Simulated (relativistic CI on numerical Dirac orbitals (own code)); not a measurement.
**Slater and spin-orbit integrals, Rf⁶⁸⁺**

Calculated at this level of theory: Dirac-Coulomb-Breit CI, orbitals from a KLI potential per configuration, a model potential for QED, unscaled Slater integrals (own radial code, finite nucleus).

Slater integrals F^k, G^k are unscaled and averaged over j, outside the closed core [Ar] 3d10; ζ comes from projecting the Hamiltonian with its Breit term on Σ l·s of the shell.

- 4s2 4p5 4d: ζ(4p) = 3.2326e+06, F^2(4p,4d) = 387450, G^1(4p,4d) = 472630, G^3(4p,4d) = 303570, ζ(4d) = 368020 cm⁻¹; <r>(4p) = 0.2539, <r^2>(4p) = 0.0735, <r>(4d) = 0.2541, <r^2>(4d) = 0.07407 (bohr units).
- 4s2 4p5 4f: ζ(4p) = 3.2268e+06, F^2(4p,4f) = 399220, G^2(4p,4f) = 295200, G^4(4p,4f) = 221880, ζ(4f) = 81718 cm⁻¹; <r>(4p) = 0.254, <r^2>(4p) = 0.07357, <r>(4f) = 0.231, <r^2>(4f) = 0.05996 (bohr units).
- 4s 4p6 4d: G^2(4s,4d) = 387480, ζ(4d) = 369160 cm⁻¹; <r>(4s) = 0.2402, <r^2>(4s) = 0.06526, <r>(4d) = 0.2541, <r^2>(4d) = 0.07407 (bohr units).

Averages of the first 10 configurations, taken without configuration mixing, which lowers the lowest level and can move excited configurations by several eV; other configurations of the list can lie among them:

```tsv
Configuration	Parity	States	Average energy above the lowest level (eV)
4s2 4p6	even	1	0.3
4s2 4p5 4d	odd	60	543.4
4s2 4p5 4f	even	84	925.7
4s 4p6 4d	even	20	1157.4
4s 4p6 4f	odd	28	1539.8
4s2 4p5 5s	odd	12	1857.9
4p6 4d 4f	odd	140	2701.0
4p6 4d2	even	45	2322.2
4p5 4d3	odd	720	2860.6
4p5 4d2 4f	even	3780	3235.6
```

Time and hardware: the run behind this needed 2.4 s of wall time on one thread of AMD EPYC 7R43 (Zen 3). The host was shared with other jobs.
